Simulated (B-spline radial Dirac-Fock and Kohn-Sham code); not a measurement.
Core-level shifts of curium with charge state

The computed values come from an atomic code on a B-spline grid: relaxed Dirac-Fock hole states (ΔSCF) with Breit and QED corrections and a finite nucleus. Each ion is free and in its tabulated ground configuration. Correlation energy is missing from these numbers.

Reference: Cm, [Rn] 5f7 6d1 7s2, with M1 6354.1 eV, N5 879.5 eV, N6 497.0 eV, P1 63.86 eV, P3 27.24 eV, Kα1 (K-L3) 109259.8 eV, Kβ1 (K-M3) 123382.7 eV, Lα1 (L3-M5) 14957.7 eV. Shifts from it, in eV (a dash: the subshell is empty, belongs to an open shell averaged over j, or its hole state is left out as unreliable):

```
 ion  configuration     M1     N5     N6     P1     P3    Kα1    Kβ1    Lα1
 Cm⁺   [Rn] 5f7 7s2   +8.8   +8.8   +8.8   +8.7   +8.2  -0.06  -0.01  +0.04
Cm²⁺       [Rn] 5f8   +8.7   +8.8   +8.8  +10.7  +11.6  +0.43  +0.86  +0.40
Cm³⁺       [Rn] 5f7  +25.7  +25.7  +25.7  +25.1  +24.3  +0.04  +0.14  +0.10
Cm⁴⁺       [Rn] 5f6  +44.5  +44.3  +44.3  +40.5  +38.0  -0.40  -0.67  -0.24
Cm⁵⁺       [Rn] 5f5      ?      ?      ?      ?      ?      ?      ?      ?
```

Q: Give the missing shifts for Cm⁵⁺.

A: M1 +64.9, N5 +64.4, N6 +64.3, P1 +56.7, P3 +52.5, Kα1 -0.89, Kβ1 -1.56, Lα1 -0.60 (eV).

Over this range M1 (3s) moves by +64.9 eV and Kα1 by -0.9 eV: a line is a difference of two levels that shift in the same direction.
